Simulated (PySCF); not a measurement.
Molecule: `N#C[SiH2]N[SiH3]`, CH₆N₂Si₂.

Molfile (atoms numbered from 1):
```
CH6N2Si2
     RDKit          3D

 11 10  0  0  0  0  0  0  0  0999 V2000
    3.0911   -1.4827   -0.1040 N   0  0  0  0  0  0  0  0  0  0  0  0
    2.2881   -0.7295    0.2612 C   0  0  0  0  0  0  0  0  0  0  0  0
    0.9724    0.4866    0.8020 Si  0  0  0  0  0  4  0  0  0  0  0  0
   -0.2552    0.6647   -0.3944 N   0  0  0  0  0  0  0  0  0  0  0  0
   -1.7128   -0.2842   -0.5957 Si  0  0  0  0  0  4  0  0  0  0  0  0
    1.6906    1.7690    1.0281 H   0  0  0  0  0  0  0  0  0  0  0  0
    0.3898   -0.0688    2.0502 H   0  0  0  0  0  0  0  0  0  0  0  0
   -0.0275    1.2965   -1.1590 H   0  0  0  0  0  0  0  0  0  0  0  0
   -1.6293   -1.2130   -1.7635 H   0  0  0  0  0  0  0  0  0  0  0  0
   -2.8917    0.6103   -0.7987 H   0  0  0  0  0  0  0  0  0  0  0  0
   -1.8768   -1.0744    0.6581 H   0  0  0  0  0  0  0  0  0  0  0  0
  1  2  3  0
  2  3  1  0
  3  4  1  0
  4  5  1  0
  3  6  1  0
  3  7  1  0
  4  8  1  0
  5  9  1  0
  5 10  1  0
  5 11  1  0
M  END
```

Spin–spin couplings on one PBE0-D3(BJ)/def2-SVP geometry, PySCF, gas phase, non-relativistic, equivalent pairs averaged (spin–dipole term only in couplings to heteroatoms); isotopes ²⁹Si, ¹H, ¹⁵N, ¹³C; functional B3LYP.

Question: How do the couplings (Hz) change with the basis set? Times are CPU seconds on 1 thread of an Arm Neoverse V2, shared host. Far from the basis limit: 6-31G*, pcJ-0, def2-TZVP, cc-pVTZ.

Answer: 
```tsv
basis set	functions	¹J(Si3,H6)	¹J(Si5,H9)	¹J(N4,H8)	¹J(C2,Si3)	¹J(Si3,N4)	¹J(N1,C2)	¹J(N4,Si5)	core-s
6-31G*	90	-217.3	-193.0	-73.0	-65.8	18.8	-15.0	14.5	13
pcJ-0	91	-254.2	-222.4	-64.3	-55.8	11.1	3.6	7.5	8.7
def2-TZVP	203	-209.5	-181.5	-71.3	-55.2	12.8	-10.8	8.3	34
cc-pVTZ	242	-195.5	-169.1	-64.5	-59.1	13.4	-43.3	8.9	37
```

The Fermi-contact term samples the wavefunction at the nucleus, which is why sets with added tight s functions (names with J) are made for couplings.
